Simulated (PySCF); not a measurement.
Several structures and their simulated spectra, in scrambled order.

A. `[SiH3]C[SiH2]c1ccccc1`
B. SMILES O=C(C)CP1CCOCC1
C. SMILES C1P(CC)(=O)CC[SiH2]C1

Spectrum 1. 1H NMR (500 MHz, computed): δ 4.11 (m, 1H), 3.99 (m, 1H), 1.90 (m, 2H), 1.84 (m, 2H), 1.74 (m, 2H), 1.51 (m, 2H), 1.05 (m, 2H), 0.89 (m, 3H). 13C{1H} NMR (computed): δ 31.1 (CH2), 27.0 (CH2), 8.8 (CH3), 4.0 (CH2).

Spectrum 2. 1H NMR (500 MHz, computed): δ 7.76 (m, 2H), 7.67 (m, 2H), 7.66 (m, 1H), 4.94 (t, 2H), 4.16 (t, 3H), 0.12 (m, 2H). 13C{1H} NMR (computed): δ 140.4 (CH), 136.5 (C), 135.0 (CH), 133.1 (CH), -15.5 (CH2).

Spectrum 3. 1H NMR (500 MHz, computed): δ 3.95 (m, 4H), 2.68 (m, 2H), 2.29 (s, 3H), 1.58 (m, 4H). 13C{1H} NMR (computed): δ 208.1 (C), 70.0 (CH2), 54.1 (CH2), 32.3 (CH2), 31.9 (CH3).

Computational details: GFN2-xTB structure, NMR shieldings at PBE0/pcSseg-1/GIAO, in PySCF 2.14 (relativity neglected, in vacuum, single conformer, one averaged value for each set of equivalent atoms).

Scale: 1H, 13C vs TMS (reference shieldings calculated alike). Splittings of carbon signals by F and P are missing where no couplings were computed. Where no couplings were computed, multiplicities follow the n + 1 count of equivalent neighbours, and m marks all less simple cases (inequivalent or close neighbours, rings, F or P nearby). Shifts are as computed. Against solution values, carbons near 30 ppm lie about +3 ppm off and those near 130 ppm about +5 ppm. Of 1211 compounds with measured shifts, 218 miss one by over three times the rms of a fit or turn the order of signals round; such compounds aren't used in these exercises.

**Question.** Match each spectrum to its structure.

**Answer.** 1–C, 2–A, 3–B.

- Spectrum 1 (C): 4 13C signals; δC 8.8 is a methyl carbon; δC 4.0 is an sp3 CH2 bonded to Si.
- Spectrum 2 (A): 5 13C signals; δC 135.0 is an aromatic CH; δC 133.1 is an aromatic CH.
- Spectrum 3 (B): 5 13C signals; δC 208.1 is a ketone carbonyl carbon; δC 70.0 is an sp3 CH2 bonded to O.

Run times: 3 timed runs behind this (PBE0/pcSseg-1 NMR shielding; inputs of 21 to 24 atoms) took 51 s to 3.3 min of wall time each, on one thread of Arm Neoverse V1 or Intel Xeon Platinum 8488C (where recorded). Some hosts were shared, so the times are rough.
